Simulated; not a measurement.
`C[Si@@H](O)[Si@H](O)Cl` + `[F][Zn][CH2]S` → `O[Si@H](Cl)[Si@@H](O)F` + `[CH3][Zn][CH2]S`  (redistribution)

Calculated with an electronic-structure code (gas phase, PBE0-D4/def2-TZVP geometries, no zero-point term in ΔE). CCSD(T)/CBS is the MP2 limit (def2-TZVPP, def2-QZVPP) plus CCSD(T) − MP2 in def2-TZVPP, frozen cores. Functionals use def2-TZVPP. Scalar relativity is left out up to krypton. One conformer a species, not always the lowest.

`C[Si@@H](O)[Si@H](O)Cl`:

Z-matrix (Å, degrees):
```
C
Si 1 1.866
H 1 1.093 2 109.9
H 1 1.093 2 111.1 3 -119.5
H 1 1.092 2 111.2 3 119.9
O 2 1.655 1 112.8 3 -177.6
Si 2 2.345 1 111.2 3 -58.4
H 2 1.497 1 108.5 3 59.9
H 6 0.958 2 118.2 1 -64.7
O 7 1.640 2 114.6 1 174.1
Cl 7 2.077 2 103.7 1 53.6
H 7 1.480 2 116.2 1 -63.1
H 10 0.959 7 117.9 2 -46.4
```

`[F][Zn][CH2]S`:

```xyz
7

F    -0.810   -3.000    0.147
Zn   -0.253   -1.348    0.314
C     0.324    0.482    0.437
S    -0.503    1.536   -0.789
H     1.407    0.599    0.383
H     0.005    0.878    1.404
H    -0.170    0.854   -1.896
```

`O[Si@H](Cl)[Si@@H](O)F`:

Cartesian coordinates in Å:
```
O 0.369 1.759 -1.058
Si 0.130 0.156 -1.270
F 1.370 -0.522 -2.019
Si -0.038 -0.845 0.854
O -1.521 -0.703 1.535
Cl 1.374 0.218 1.947
H 0.983 2.018 -0.366
H -1.049 0.034 -2.156
H 0.308 -2.278 0.958
H -1.928 0.164 1.574
```

`[CH3][Zn][CH2]S`:

Cartesian coordinates in Å:
```
C -0.141 -0.567 -2.082
Zn -0.289 -0.232 -0.179
C -0.370 0.185 1.725
S 0.807 1.524 2.093
H 0.642 -1.300 -2.291
H -1.080 -0.954 -2.483
H 0.104 0.352 -2.620
H -0.217 -0.652 2.409
H -1.349 0.614 1.954
H 1.892 1.031 1.474
```

Task: Is it downhill or uphill in electronic energy at CCSD(T)/CBS, and by how much? (Best estimate.)

Result: the program gave: Downhill: ΔE = -48.6 kJ/mol.

Task: What do these levels give: r2SCAN-D4, PBE0-D4, ωB97M-V, CCSD(T)/def2-TZVPP, HF/def2-QZVPP, MP2/def2-QZVPP? (An estimate is asked.)

Result: the program gave: r2SCAN-D4 -50.1, PBE0-D4 -47.0, ωB97M-V -52.0, CCSD(T)/def2-TZVPP -52.3, HF/def2-QZVPP -42.6, MP2/def2-QZVPP -52.7 kJ/mol.

Largest T1 diagnostic among the species: 0.016.

In def2-TZVPP, CCSD(T) changes the Hartree–Fock value by −6.5 kJ/mol (the triples alone add −1.4 kJ/mol) and MP2 changes it by −10.1 kJ/mol.

Wall-clock times of runs on species here (7 to 13 atoms): PBE0-D4/def2-TZVPP single point (4 runs), 2.7 to 5.5 s each on 2 to 4 threads, plus one NVIDIA H100 GPU for one of the runs; wB97M-V/def2-TZVPP single point (4 runs), 9.5 to 19 s each on 2 to 4 threads, plus one NVIDIA H100 GPU for one of the runs; PBE0-D4/def2-TZVP relaxation (4 runs), 19 to 96 s each on 2 to 4 threads, plus one NVIDIA H100 GPU for one of the runs; CCSD(T)/def2-TZVPP single point (2 runs), 9 s to 6.8 min each on 2 to 4 threads, plus one NVIDIA H100 GPU for one of the runs. They ran on various AMD EPYC and Arm Neoverse processors (where recorded). Some hosts and some GPUs were shared, so the times are rough. The program was a development build.
